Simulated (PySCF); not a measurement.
# What settings do to a single point of Eu(OCH3)3

The sound run of Eu(OCH3)3 (singlet in the valence; each metal's 4f electrons, 6 of them, lie in its core potential, out of spins and levels) uses PySCF 2.14.0, RKS TPSS, Eu lcecp-1-SVP with ECP52, O def2-SVP, C def2-SVP, H def2-SVP; non-relativistic Hamiltonian with scalar-relativistic core potentials where named; density fitting; no spin-orbit coupling, grid (50, 194), threshold 1e-8 Eh and 55 cycles, at the relaxed geometry:

```xyz
16

Eu    0.0000    0.0000    0.0159
O     2.1038    0.0047    0.0024
C     3.5003   -0.0008   -0.0118
H     3.9045    0.7046   -0.7696
H     3.9177    0.3031    0.9722
H     3.9069   -1.0086   -0.2454
O    -1.0559    1.8196    0.0024
C    -1.7494    3.0317   -0.0118
H    -2.5625    3.0291   -0.7696
H    -2.2213    3.2413    0.9722
H    -1.0799    3.8878   -0.2454
O    -1.0478   -1.8243    0.0024
C    -1.7508   -3.0309   -0.0118
H    -1.3420   -3.7337   -0.7696
H    -1.6964   -3.5444    0.9722
H    -2.8269   -2.8791   -0.2454
```

There Eu1 has a Mulliken charge of 1.12 e and the dipole about the centre of mass is 0.09 D. Each run below changes one thing and starts from free metal ions and neutral atoms unless it says otherwise; with 55 cycles, smearing, a level shift and second-order steps follow where DIIS fails, and their cycles count. Energy shifts count from the sound run. On f atoms grids over 110 angular points are at least (60, 302).

```
                                                       change    outcome  cycles  energy shift (eV)  largest force component (eV/Å)  charge on Eu1 (e)  dipole about the centre of mass (D)
start from a density of up to 30 smeared cycles (not counted)  converged       8             0.0000                            0.01               1.12                                 0.09
                                              threshold 0.001  converged       6             0.0001                            0.02               1.12                                 0.09
```

Problem. One further run converged with energy shift (eV) 1.91, largest force component (eV/Å) 2.61, charge on Eu1 (e) 1.00, dipole about the centre of mass (D) 0.09. Which change was it?
A. cycle limit 3
B. all coordinates × 0.94
C. grid (99, 590)

Solution. B.

Problem. And the other changes listed?

Solution. 
```tsv
change	outcome	cycles	energy shift (eV)	largest force component (eV/Å)	charge on Eu1 (e)	dipole about the centre of mass (D)
cycle limit 3	not converged	3	–	–	–	–
grid (99, 590)	converged	9	-0.0018	0.00	1.12	0.09
```

Forces carry noise of the integration grid, about 0.01 to 0.03 eV/Å.

No frequency check is given that shows the relaxed geometry to be a minimum. An lcecp potential fixes the number of 4f electrons, so in runs with it no electron can move into or out of that shell.

Run times: 7 timed runs behind this (inputs of 16 atoms; 1 unconverged or failed) lasted 2.7 to 80 s of wall time each (median 8.9 s), on 4 threads of Intel Xeon 6975P-C (Granite Rapids). The hosts were shared with other jobs.
